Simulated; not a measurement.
input.yaml

```yaml
crystal:
  periodic: [false, false, false]
  atoms:
    - { symbol: Al, position_ang: [0.0, 0.0, 0.0] }
    - { symbol: O, position_ang: [0.0, 0.0, 2.13] }
    - { symbol: H, position_ang: [-0.9095, -0.2814, 2.4671] }
    - { symbol: H, position_ang: [1.351, 0.0, -0.78] }
    - { symbol: O, position_ang: [-1.5415, 0.0, -0.89] }
    - { symbol: Si, position_ang: [-2.6907, -1.2238, -0.8267] }
    - { symbol: H, position_ang: [-2.2881, -2.2198, 0.162] }
    - { symbol: H, position_ang: [-3.9833, -0.6595, -0.4496] }
    - { symbol: H, position_ang: [-2.8007, -1.8572, -2.1376] }
    - { symbol: S, position_ang: [0.1147, 2.4267, 0.8072] }
    - { symbol: H, position_ang: [0.6673, 2.4659, 2.093] }
    - { symbol: H, position_ang: [0.0596, 1.2609, 1.9536] }
basis:
  gaussian: { orbitals: def2-SVP }
hamiltonian:
  xc: r2scanh
  dispersion: d4
relax:
  f_tol: 0.15
  max_steps: 25
  restrain:
    - { distance: [0, 9], at: 2.26, k: 30.0 }
    - { distance: [11, 1], at: 1.01, k: 30.0 }
    - { distance: [0, 1], at: 2.98, k: 30.0 }
    - { distance: [11, 9], at: 2.6, k: 30.0 }
output:
  orbitals: {}
```

Command:

```bash
$ dft run input.yaml --threads 4 --pin off --max-ram 5120MiB --backend cpu --events-out ev --progress --plain --runs-dir out
```

Hardware: 4 threads of Arm Neoverse V2 (shared host).

Q: Roughly how long does this run take, and how much memory?

A: 56 s, with a peak of 0.31 GiB, for 16 ionic steps.
